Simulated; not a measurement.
Reactions of C₅H₁₂ (`CCC(C)C`).

Calculated with an electronic-structure code (gas phase, PBE0-D4/def2-TZVP geometries, no zero-point term in ΔE). CCSD(T)/CBS adds triple-zeta CCSD(T) − MP2 to the extrapolated MP2 energy (def2 sets, frozen cores). This one scheme is used for every species, atoms too. Functionals use def2-TZVPP. B3LYP here is the variant with VWN-RPA as its local correlation; programs differ in this. Open shells (•) are unrestricted, without spin–orbit coupling. Spin–orbit coupling would lower the free atoms: a little for C. Elements past krypton have def2 core potentials. For Ga, In outer-core shells are correlated without core-valence functions, so the limit isn't a true one: a few kJ/mol of doubt a bond, and 10 to 20 or more in all where bonds break to atoms. Scalar relativity is left out up to krypton. One conformer a species, not always the lowest.

```tsv
reaction	B3LYP-D4 (kcal/mol)	MP2/CBS(def2) (kcal/mol)	CCSD/CBS(def2) (kcal/mol)	PBE-D4 (kcal/mol)	CCSD(T)/CBS(def2) (kcal/mol)
`CCC(C)C` + `[OH][Ga]([SH])[O][SiH3]` → `C[O][Ga]([SH])[O][SiH3]` + `CCCC`	12.9	17.7	15.5	14.2	15.9
`CCC(C)C` → `CC(C)(C)C`	-2.1	-3.5	-2.5	-2.0	-2.8
`CCC(C)C` → `CCCC` + `[CH2]` (triplet)	102.5	108.6	102.3	105.8	105.2
`CCC(C)C` + `[CH3]`• → `CC[C](C)C`• + CH₄	-11.1	-6.7	-7.7	-12.5	-7.8
`CCC(C)C` → `CC[C](C)C`• + H•	100.3	105.4	104.2	97.9	105.1
`CCC(C)C` + `O[SiH2][SiH2]O` → `C[SiH](O)[SiH2]O` + `CC(C)C`	-12.6	-12.4	-12.0	-12.8	-12.0
`CCC(C)C` + CH₃OH → `CCOC` + `CCC`	5.0	9.0	7.3	5.6	7.7
`CCC(C)C` + H–F → `CC(C)CF` + CH₄	3.9	10.3	7.5	5.1	8.0
`CCC(C)C` → 5 C• + 12 H•	1598.4	1606.2	1580.3	1619.6	1596.7
`CCC(C)C` + `[NH2][In]([Cl])[Cl]` → `CC(C)[NH][In]([Cl])[Cl]` + `CC`	4.1	5.2	5.6	4.2	5.1
```

Largest T1 diagnostic: 0.014, for `[OH][Ga]([SH])[O][SiH3]`.

Wall-clock times of runs on species here (2 to 17 atoms): PBE-D4/def2-TZVPP single point (20 runs), 0.2 to 20 s each on 2 to 4 threads, plus one NVIDIA H100 GPU for 5 of the runs; PBE0-D4/def2-TZVP vibrational analysis (16 runs), 1.2 s to 5.2 min each on 2 to 4 threads, plus one NVIDIA H100 GPU for 2 of the runs. They ran on various AMD EPYC, Arm Neoverse and Intel Xeon processors (where recorded). Some hosts and some GPUs were shared, so the times are rough. The program was a development build.
